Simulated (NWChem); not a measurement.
System: GaNH$_{3}$ClF$_{2}$; SMILES of its parts N.[F][Ga]([F])[Cl]

```xyz
8

Ga     0.1863    -0.2102     0.0000
F      0.6941    -1.0089     1.5024
F      0.6941    -1.0089    -1.5024
Cl     0.0458     1.9524     0.0000
N     -1.8041    -0.8177     0.0000
H     -1.9876    -1.3892    -0.8371
H     -1.9876    -1.3892     0.8371
H     -2.4442    -0.0114     0.0000
```
Atoms are numbered in this order, from 1.

Program: NWChem. Coordinates come from a PBE-D3(BJ)/def2-SVP optimisation. B3LYP is NWChem's, with the RPA form of VWN correlation. Total energies compare along this basis series because the functional is fixed.

```json
[
 {"level": "B3LYP/pcseg-1", "basis functions": "102", "energy (Ha)": "-2641.2730", "highest occupied level (eV)": "-8.71", "orbital gap (eV)": "7.55", "dipole (D)": "6.45"},
 {"level": "B3LYP/aug-pcseg-1", "basis functions": "159", "energy (Ha)": "-2641.2929", "highest occupied level (eV)": "-8.77", "orbital gap (eV)": "7.06", "dipole (D)": "6.25"},
 {"level": "B3LYP/pcseg-2", "basis functions": "209", "energy (Ha)": "-2641.7384", "highest occupied level (eV)": "-8.72", "orbital gap (eV)": "[?]", "dipole (D)": "6.36"},
 {"level": "B3LYP/def2-SVP", "basis functions": "107", "energy (Ha)": "-2640.9537", "highest occupied level (eV)": "-8.32", "orbital gap (eV)": "7.56", "dipole (D)": "6.41"}
]
```

**Question.** Complete the blanks.

**Answer.** 
- B3LYP/pcseg-2, orbital gap (eV): 7.28
